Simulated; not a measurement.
Relaxation of B₇C₂⁻ with RKS B3LYP-D4/def2-SVPD.

```sh
$ dft run in.yaml --threads 4 --pin off --events-out ev --progress --plain --max-ram 4787MiB
```

```yaml
crystal:
  periodic: [false, false, false]
  atoms:
    - {symbol: B, position_ang: [1.757810, -0.687010, 0.022510]}
    - {symbol: B, position_ang: [0.378970, 1.927700, 0.299500]}
    - {symbol: B, position_ang: [-1.900540, 0.340470, 0.192650]}
    - {symbol: B, position_ang: [-0.150900, -1.790850, -0.054220]}
    - {symbol: B, position_ang: [-0.278090, 0.472470, -0.591240]}
    - {symbol: B, position_ang: [-1.156930, 1.721860, 0.409280]}
    - {symbol: B, position_ang: [1.344780, 0.814970, -0.222760]}
    - {symbol: C, position_ang: [-1.214780, -0.830780, -0.308140]}
    - {symbol: C, position_ang: [1.219670, -1.968830, 0.252430]}
basis:
  gaussian: {orbitals: def2-SVPD}
total_charge: -1
hamiltonian: {xc: {name: B3LYP}, dispersion: d4}
scf: {lower_state_search: "off"}
output: {orbitals: {seedname: orbitals}}
relax: {f_tol: 0.02, max_steps: 100}
```

It took 28 s on 4 threads of Arm Neoverse V2 on a shared host.

Positions (Å) and forces (eV/Å) at steps 1, 2, 3, 4, 5, 6, 7, 8, 10, 11 of 11:

```xyz
9
step=1 energy=-6798.7721 eV
B     1.758   -0.687    0.023   -0.691   -1.198   -0.325
B     0.379    1.928    0.299    0.049   -0.328   -1.087
B    -1.901    0.340    0.193    1.101   -0.507   -0.955
B    -0.151   -1.791   -0.054    1.010    0.741   -0.148
B    -0.278    0.472   -0.591   -1.513    1.132    2.324
B    -1.157    1.722    0.409    0.007   -0.478   -0.211
B     1.345    0.815   -0.223    0.311    0.933    0.157
C    -1.215   -0.831   -0.308   -0.702    0.545   -0.142
C     1.220   -1.969    0.252    0.427   -0.840    0.388
9
step=2 energy=-6799.1903 eV
B     1.734   -0.730   -0.004   -0.599   -0.196   -0.161
B     0.368    1.980    0.212   -0.020   -0.767   -0.610
B    -1.899    0.332    0.170    0.807   -0.340   -0.582
B    -0.122   -1.778   -0.077    0.491    0.713   -0.116
B    -0.293    0.499   -0.506   -1.028    0.838    1.582
B    -1.164    1.716    0.445    0.289   -0.212   -0.477
B     1.355    0.823   -0.191    0.044    0.475    0.197
C    -1.209   -0.827   -0.327   -0.367    0.250    0.089
C     1.229   -2.015    0.277    0.382   -0.760    0.078
9
step=3 energy=-6799.5403 eV
B     1.674   -0.768   -0.027   -0.458   -0.057    0.190
B     0.350    2.000    0.097    0.149   -0.064    0.140
B    -1.885    0.339    0.152   -0.608   -0.015   -0.093
B    -0.060   -1.742   -0.103    0.143    0.686   -0.094
B    -0.330    0.533   -0.321    0.728   -0.740   -0.067
B    -1.177    1.757    0.364   -0.458    0.596    0.038
B     1.350    0.821   -0.078    0.182   -0.025   -0.196
C    -1.208   -0.826   -0.292    0.344   -0.323    0.388
C     1.286   -2.113    0.208   -0.023   -0.059   -0.305
9
step=4 energy=-6799.6892 eV
B     1.594   -0.785   -0.060    0.656    0.484    0.308
B     0.349    1.995    0.108   -0.175   -0.203   -0.017
B    -1.943    0.381    0.083    0.698   -0.745   -0.348
B     0.000   -1.708   -0.075   -0.678    0.112   -0.097
B    -0.300    0.486   -0.167    0.100   -0.058    0.345
B    -1.230    1.826    0.184    0.210    0.062    0.013
B     1.369    0.816    0.016    0.089    0.045   -0.278
C    -1.185   -0.830   -0.133   -0.659    0.167    0.242
C     1.345   -2.182    0.043   -0.240    0.136   -0.167
9
step=5 energy=-6799.7655 eV
B     1.621   -0.762   -0.028    0.137   -0.180    0.020
B     0.351    1.979    0.101   -0.113   -0.014   -0.026
B    -1.945    0.376    0.064    0.528   -0.220   -0.148
B    -0.024   -1.700   -0.077   -0.063    0.141   -0.083
B    -0.294    0.460   -0.137    0.172    0.091    0.316
B    -1.221    1.821    0.181    0.008   -0.167   -0.091
B     1.390    0.826   -0.001   -0.116    0.093   -0.064
C    -1.210   -0.841   -0.119   -0.452    0.078    0.115
C     1.331   -2.160    0.014   -0.102    0.178   -0.038
9
step=6 energy=-6799.7617 eV rejected
B     1.603   -0.749   -0.068    0.366    0.006    0.189
B     0.347    1.970    0.104   -0.099    0.014   -0.024
B    -1.914    0.374   -0.028   -0.445    0.106    0.096
B    -0.021   -1.611   -0.034    0.211   -0.860   -0.164
B    -0.259    0.410    0.054   -0.139    0.097   -0.035
B    -1.213    1.797    0.041    0.080    0.304    0.014
B     1.402    0.837    0.056    0.163   -0.111   -0.097
C    -1.262   -0.874   -0.010   -0.025    0.138    0.004
C     1.316   -2.153   -0.116   -0.111    0.305    0.017
9
step=7 energy=-6799.8075 eV
B     1.631   -0.758   -0.026   -0.023   -0.009   -0.015
B     0.343    1.976    0.096    0.095   -0.019   -0.059
B    -1.929    0.380    0.039   -0.017   -0.071   -0.095
B    -0.030   -1.670   -0.078    0.043   -0.058   -0.022
B    -0.274    0.432   -0.044   -0.031    0.110    0.107
B    -1.221    1.817    0.116   -0.016   -0.030    0.013
B     1.397    0.834    0.015   -0.025   -0.056    0.026
C    -1.242   -0.857   -0.078    0.007    0.037    0.072
C     1.323   -2.153   -0.041   -0.033    0.096   -0.027
9
step=8 energy=-6799.8141 eV
B     1.628   -0.758   -0.029    0.032    0.070    0.012
B     0.348    1.981    0.082   -0.012   -0.052    0.020
B    -1.931    0.378    0.011   -0.003    0.018    0.013
B    -0.030   -1.678   -0.071   -0.061    0.025   -0.003
B    -0.276    0.436    0.017    0.047    0.001   -0.003
B    -1.220    1.817    0.078   -0.061    0.075   -0.018
B     1.394    0.830    0.039    0.023    0.024   -0.014
C    -1.235   -0.857   -0.040   -0.055   -0.019    0.000
C     1.322   -2.147   -0.087    0.090   -0.144   -0.007
9
step=10 energy=-6799.8150 eV
B     1.629   -0.757   -0.029    0.007   -0.011    0.000
B     0.346    1.978    0.085   -0.013   -0.002    0.001
B    -1.930    0.379    0.012   -0.016    0.004    0.001
B    -0.030   -1.678   -0.071    0.021    0.006    0.000
B    -0.275    0.435    0.018    0.003    0.005    0.000
B    -1.222    1.820    0.075    0.012    0.007   -0.001
B     1.396    0.831    0.038    0.000    0.000    0.000
C    -1.238   -0.857   -0.039    0.011   -0.017   -0.001
C     1.325   -2.150   -0.088   -0.025    0.008    0.000
9
step=11 energy=-6799.8150 eV
B     1.630   -0.758   -0.029    0.001    0.002    0.000
B     0.346    1.978    0.085    0.000   -0.001    0.000
B    -1.931    0.379    0.012   -0.004   -0.002    0.000
B    -0.030   -1.676   -0.071   -0.001    0.002    0.000
B    -0.275    0.435    0.018    0.003   -0.001    0.000
B    -1.222    1.820    0.075    0.000    0.002    0.000
B     1.395    0.830    0.038   -0.001    0.001    0.000
C    -1.238   -0.857   -0.039    0.004    0.000    0.000
C     1.325   -2.150   -0.089   -0.003   -0.003    0.000
```

The structure comes from a short search, and lower isomers may exist.
